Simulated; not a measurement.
Geometry optimisation, DFT PBE, scalar-relativistic, plane waves, PAW.

Input file:

```yaml
crystal:
  lattice:
    - [7.67918, 0.0, 0.0]
    - [0.0, 15.358359, 0.0]
    - [0.0, 0.0, 19.2555]
  atoms:
    - { symbol: H, position: [0.409392, 0.0, 0.0519332] }
    - { symbol: H, position: [0.090608, 0.0, 0.0519332] }
    - { symbol: H, position: [0.909392, 0.0, 0.0519332] }
    - { symbol: H, position: [0.590608, 0.0, 0.0519332] }
    - { symbol: H, position: [0.409392, 0.25, 0.0519332] }
    - { symbol: H, position: [0.090608, 0.25, 0.0519332] }
    - { symbol: H, position: [0.909392, 0.25, 0.0519332] }
    - { symbol: H, position: [0.590608, 0.25, 0.0519332] }
    - { symbol: H, position: [0.409392, 0.5, 0.0519332] }
    - { symbol: H, position: [0.090608, 0.5, 0.0519332] }
    - { symbol: H, position: [0.909392, 0.5, 0.0519332] }
    - { symbol: H, position: [0.590608, 0.5, 0.0519332] }
    - { symbol: H, position: [0.409392, 0.75, 0.0519332] }
    - { symbol: H, position: [0.090608, 0.75, 0.0519332] }
    - { symbol: H, position: [0.909392, 0.75, 0.0519332] }
    - { symbol: H, position: [0.590608, 0.75, 0.0519332] }
    - { symbol: Si, position: [0.25, 0.0, 0.0968814] }
    - { symbol: Si, position: [0.75, 0.0, 0.0968814] }
    - { symbol: Si, position: [0.25, 0.25, 0.0968814] }
    - { symbol: Si, position: [0.75, 0.25, 0.0968814] }
    - { symbol: Si, position: [0.25, 0.5, 0.0968814] }
    - { symbol: Si, position: [0.75, 0.5, 0.0968814] }
    - { symbol: Si, position: [0.25, 0.75, 0.0968814] }
    - { symbol: Si, position: [0.75, 0.75, 0.0968814] }
    - { symbol: Si, position: [0.25, 0.125, 0.1673807] }
    - { symbol: Si, position: [0.75, 0.125, 0.1673807] }
    - { symbol: Si, position: [0.25, 0.375, 0.1673807] }
    - { symbol: Si, position: [0.75, 0.375, 0.1673807] }
    - { symbol: Si, position: [0.25, 0.625, 0.1673807] }
    - { symbol: Si, position: [0.75, 0.625, 0.1673807] }
    - { symbol: Si, position: [0.25, 0.875, 0.1673807] }
    - { symbol: Si, position: [0.75, 0.875, 0.1673807] }
    - { symbol: Si, position: [0.0, 0.125, 0.2378801] }
    - { symbol: Si, position: [0.5, 0.125, 0.2378801] }
    - { symbol: Si, position: [0.0, 0.375, 0.2378801] }
    - { symbol: Si, position: [0.5, 0.375, 0.2378801] }
    - { symbol: Si, position: [0.0, 0.625, 0.2378801] }
    - { symbol: Si, position: [0.5, 0.625, 0.2378801] }
    - { symbol: Si, position: [0.0, 0.875, 0.2378801] }
    - { symbol: Si, position: [0.5, 0.875, 0.2378801] }
    - { symbol: Si, position: [0.0, 0.0, 0.3083794] }
    - { symbol: Si, position: [0.5, 0.0, 0.3083794] }
    - { symbol: Si, position: [0.0, 0.25, 0.3083794] }
    - { symbol: Si, position: [0.5, 0.25, 0.3083794] }
    - { symbol: Si, position: [0.0, 0.5, 0.3083794] }
    - { symbol: Si, position: [0.5, 0.5, 0.3083794] }
    - { symbol: Si, position: [0.0, 0.75, 0.3083794] }
    - { symbol: Si, position: [0.5, 0.75, 0.3083794] }
    - { symbol: Si, position: [0.25, 0.0484534, 0.3768014] }
    - { symbol: Si, position: [0.75, 0.0484534, 0.3768014] }
    - { symbol: Si, position: [0.25, 0.2015466, 0.3581055] }
    - { symbol: Si, position: [0.75, 0.2015466, 0.3581055] }
    - { symbol: Si, position: [0.25, 0.5484534, 0.3768014] }
    - { symbol: Si, position: [0.75, 0.5484534, 0.3768014] }
    - { symbol: Si, position: [0.25, 0.7015466, 0.3581055] }
    - { symbol: Si, position: [0.75, 0.7015466, 0.3581055] }
    - { symbol: Ge, position: [0.086393, 0.5964661, 0.5320817] }
    - { symbol: H, position: [0.1319315, 0.5053256, 0.5056223] }
    - { symbol: H, position: [0.2213799, 0.6616909, 0.5056223] }
    - { symbol: H, position: [-0.0940843, 0.6222853, 0.5056223] }
    - { symbol: H, position: [0.086393, 0.5964661, 0.6115396] }
basis:
  ecutwfc: 420.0
kpoints:
  mp_grid: { grid: [2, 1, 1] }
hamiltonian:
  xc: pbe
  pseudopotentials: { kind: paw, paw: { folder: soft_1 } }
scf:
  occupations: { method: gaussian, width: 0.05 }
  lower_state_search: "off"
relax:
  f_tol: 0.03
  max_steps: 60
  adjacent_minimum: "off"
  constraints:
    - { sites: [0, 1, 2, 3, 4, 5, 6, 7, 8, 9, 10, 11, 12, 13, 14, 15, 16, 17, 18, 19, 20, 21, 22, 23] }
```

Run as:

```bash
$ dft run input.yaml --threads 4 --pin off --max-ram 10240MiB --backend cpu --events-out ev --progress --plain --runs-dir out
```

**Question.** Where does it end, and by what steps?

**Answer.** The run converged. The force dipped under the threshold on the way, but the program's further checks kept it going. Limits of this set-up: coarse k mesh, slab without dipole correction, no dispersion correction for a molecule that may bind weakly, a typed lattice constant that wasn't relaxed here. After 13 steps the energy has fallen by 2.017 eV; H58 moved furthest, 1.58 Å.

```tsv
step	energy less start (eV)	largest force component (eV/Å)	accepted
0	0.0000	1.472	yes
1	-1.0597	0.790	yes
2	-1.5336	0.564	yes
3	-1.7717	0.400	yes
4	-1.8949	0.355	yes
5	-1.9664	0.169	yes
6	-1.9919	0.070	yes
7	-2.0062	0.050	yes
8	-2.0114	0.046	yes
9	-2.0141	0.026	yes
10	-2.0141	0.026	yes
11	-2.0155	0.019	yes
12	-2.0160	0.012	yes
13	-2.0165	0.028	yes
```

```xyz
61
Lattice="7.6792 0.0000 0.0000 0.0000 15.3584 0.0000 0.0000 0.0000 19.2555" Properties=species:S:1:pos:R:3
H 3.144 0.000 1.000
H 0.696 0.000 1.000
H 6.983 0.000 1.000
H 4.535 0.000 1.000
H 3.144 3.840 1.000
H 0.696 3.840 1.000
H 6.983 3.840 1.000
H 4.535 3.840 1.000
H 3.144 7.679 1.000
H 0.696 7.679 1.000
H 6.983 7.679 1.000
H 4.535 7.679 1.000
H 3.144 11.519 1.000
H 0.696 11.519 1.000
H 6.983 11.519 1.000
H 4.535 11.519 1.000
Si 1.920 0.000 1.865
Si 5.759 0.000 1.865
Si 1.920 3.840 1.865
Si 5.759 3.840 1.865
Si 1.920 7.679 1.865
Si 5.759 7.679 1.865
Si 1.920 11.519 1.865
Si 5.759 11.519 1.865
Si 1.920 1.922 3.163
Si 5.759 1.923 3.163
Si 1.919 5.755 3.279
Si 5.759 5.754 3.278
Si 1.919 9.601 3.164
Si 5.759 9.601 3.162
Si 1.920 13.434 3.279
Si 5.759 13.434 3.279
Si 0.000 1.854 4.484
Si 3.840 1.854 4.484
Si 0.000 5.786 4.690
Si 3.840 5.786 4.690
Si -0.002 9.534 4.484
Si 3.840 9.533 4.484
Si 0.000 13.466 4.690
Si 3.839 13.466 4.690
Si 0.000 0.084 6.022
Si 3.840 0.084 6.022
Si 0.000 3.764 5.962
Si 3.840 3.763 5.961
Si -0.003 7.764 6.022
Si 3.841 7.763 6.022
Si -0.002 11.443 5.962
Si 3.841 11.443 5.963
Si 1.920 0.473 7.381
Si 5.759 0.473 7.382
Si 1.920 2.654 6.646
Si 5.759 2.654 6.647
Si 1.919 8.156 7.377
Si 5.759 8.151 7.386
Si 1.919 10.336 6.647
Si 5.759 10.333 6.652
Ge 0.745 9.336 11.646
H 1.127 7.889 11.303
H 1.864 10.282 11.188
H -0.561 9.706 10.929
H 0.552 9.474 13.167
```

Whether the end is a true minimum wasn't checked by a vibrational analysis.

Run time: 2.3 min on 4 threads of Arm Neoverse V2, with other jobs on the host, peak memory 3.8 GiB.
